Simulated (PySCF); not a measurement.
A species of formula C5H3F2N has this rotational fingerprint, computed with PBE0-D3(BJ)/def2-SVP geometry optimisation, gas phase in PySCF:

```
Rotational constants : A = 3326, B = 2334, C = 1372 MHz
Dipole components    : |μa| = 2.28 D, |μb| = 2.26 D, |μc| = 0.00 D
Inertial defect      : 0.00 u·Å²
κ                    : -0.02
```

**Question.** Which structure is it? (One computed conformer of each.)
A. 3,5-difluoropyridine (`c1(F)cc(cnc1)F`)
B. 2,3-difluoropyridine, `Fc1cccnc1F`
C. 2,4-difluoropyridine, `Fc1ccnc(F)c1`
D. 2,6-difluoropyridine, `Fc1cccc(F)n1`
E. 2,5-difluoropyridine, `FC1=CN=C(F)C=C1`
F. `[CH2:1]=[C:2]([F:3])/[C:4]([F:5])=[CH:6]/[C:7]#[N:8]` with C1–C2–C4–F5 0°

**Answer.** B. It is Fc1cccnc1F, an asymmetric top, point group Cs. The candidates at the same level (rigid rotor, commonest isotopes):

```csv
SMILES,A (MHz),B (MHz),C (MHz),μa (D),μb (D),μc (D),Δ (u·Å²),point group,rotor
Fc1cccc(F)n1,3762,1910,1267,0.00,3.54,0.00,0.00,C2v,asymmetric top
Fc1cncc(F)c1,3883,1788,1224,0.00,1.00,0.00,0.00,C2v,asymmetric top
Fc1ccc(F)nc1,5881,1480,1183,1.18,1.98,0.00,0.00,Cs,asymmetric top
C=C(F)/C(F)=C/C#N,4872,1223,977.8,4.39,0.13,0.00,0.00,Cs,asymmetric top
Fc1ccnc(F)c1,3985,1791,1236,1.95,0.33,0.00,0.00,Cs,asymmetric top
Fc1cccnc1F,3326,2334,1372,2.28,2.26,0.00,0.00,Cs,asymmetric top
```

`Fc1ccc(F)nc1` has A 77 % too high; `Fc1cncc(F)c1` has B 23 % too low; `Fc1cccc(F)n1` has B 18 % too low; `Fc1ccnc(F)c1` has B 23 % too low; `C=C(F)/C(F)=C/C#N` has B 48 % too low. In the right answer the mirror of this Cs structure is the ab plane, so μc vanishes by symmetry. No structure here is proved a minimum.

Time and hardware: 6 timed runs behind this (PBE0-D3(BJ)/def2-SVP geometry optimisation; inputs of 11 atoms) took 25 to 90 s of wall time each (median 53 s), on one thread of Arm Neoverse V1 (where recorded). Some hosts were shared, so the times are rough.
